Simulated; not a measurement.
Reactions of C2H8Si2, SMILES `CC1[SiH2][SiH2]1`.

Program: an electronic-structure code. Geometries: PBE0-D4/def2-TZVP. ΔE: electronic, gas phase. CCSD(T)/CBS is the MP2 limit (def2-TZVPP, def2-QZVPP) plus CCSD(T) − MP2 in def2-TZVPP, frozen cores. This one scheme is used for every species. DFT in def2-TZVPP. One conformer a species, not always the lowest. Close contacts that the SMILES don't draw, and that count in the energies: H···Si 1.62 Å in `C[SiH2]C1[SiH2][SiH2]1`.

```csv
reaction,MP2/CBS(def2) (kJ/mol),PBE0-D4 (kJ/mol),PBE-D4 (kJ/mol),HF/CBS(def2) (kJ/mol)
`CC1[SiH2][SiH2]1` + `CC(N)S` → `CSC(C)N` + `C1[SiH2][SiH2]1`,-20,-20,-21,-16
`CC1[SiH2][SiH2]1` + `C[SiH3]` → `C[SiH2]C1[SiH2][SiH2]1` + CH₄,-46,-43,-46,-17
`CC1[SiH2][SiH2]1` + `OB([SiH3])Cl` → `COB([SiH3])Cl` + `C1[SiH2][SiH2]1`,46,41,40,30
`CC1[SiH2][SiH2]1` + CH₃OH → `COC1[SiH2][SiH2]1` + CH₄,50,42,35,46
```

**Question.** Give the CCSD(T)/CBS values in the same order. (Estimate.)

**Answer.** Computed: -18, -45, 41, 45 kJ/mol.

Largest T1 diagnostic: 0.014, for `C[SiH2]C1[SiH2][SiH2]1`.

Wall times of runs on species here: PBE0-D4/def2-TZVP vibrational analysis (7 runs), 1.7 s to 3.2 min each. They ran on 2 to 4 threads of various AMD EPYC, Arm Neoverse and Intel Xeon processors (where recorded). Some shared hosts; development build.
